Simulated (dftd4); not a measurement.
HCl4Si2, charge +1, singlet, at a GFN2-xTB geometry (a state made from the parent by changing its charge); D4 for bp86 (dftd4).

Here is a job for dftd4.
```
$ dftd4 mol.xyz --func bp86 --charge 1 --json dftd4.json --noedisp --grad

# file mol.xyz
7

Cl     1.90058336    -1.96485343    -0.55721333
Si     1.06146558    -0.22732936    -0.20031805
Cl     2.28984178     1.20640852     0.33048083
Si    -1.33409004     0.01849011    -0.38242684
Cl    -2.13906946    -1.00200039     1.12123920
Cl    -1.73071141     1.96538221    -0.31527312
H     -1.63421017    -0.56017836    -1.68854230
```

It wrote (shortened):

```
                    ____  _____ _____     ____  _  _
      -------------|  _ \|  ___|_   _|---|  _ \| || |------------
     |             | | | | |_    | | ___ | | | | || |_           |
     |             | |_| |  _|   | ||___|| |_| |__   _|          |
     |             |____/|_|     |_|     |____/   |_|            |
     |             ===================================           |
     |            E. Caldeweyher, S. Ehlert & S. Grimme          |
     |          Mulliken Center for Theoretical Chemistry        |
     |                    University of Bonn                     |
      -----------------------------------------------------------

Rational (Becke-Johnson) damping: bp86-D4-ATM
---------------------
  s6         1.0000
  s8         3.3550
  s9         1.0000
  a1         0.4365
  a2         4.9241
 alp        16.0000
--------------------

Dispersion energy:      -1.8359879469625E-02 Eh

Gradient norm:           1.7714534773811E-03 Eh/a0
--------------------------------------------------
     #    Z           dE/dx      dE/dy      dE/dz
--------------------------------------------------
     1   17 Cl    6.227E-04 -5.656E-04 -1.791E-04
     2   14 Si    6.926E-05 -6.171E-05 -1.027E-04
     3   17 Cl    8.462E-04  3.606E-04  1.654E-04
     4   14 Si   -1.397E-04 -4.957E-05 -1.561E-04
     5   17 Cl   -7.044E-04 -2.979E-04  3.794E-04
     6   17 Cl   -6.111E-04  5.697E-04 -1.483E-04
     7    1 H    -8.302E-05  4.436E-05  4.141E-05
--------------------------------------------------

Virial:
--------------------------------------------------
      component           x          y          z
--------------------------------------------------
          x       1.149E-02 -1.266E-03 -9.160E-04
          y      -1.266E-03  5.580E-03 -2.323E-04
          z      -9.160E-04 -2.323E-04  1.204E-03
--------------------------------------------------

[Info] Dispersion results written to 'dftd4.txt'
[Info] JSON dump of results written to 'dftd4.json'
```
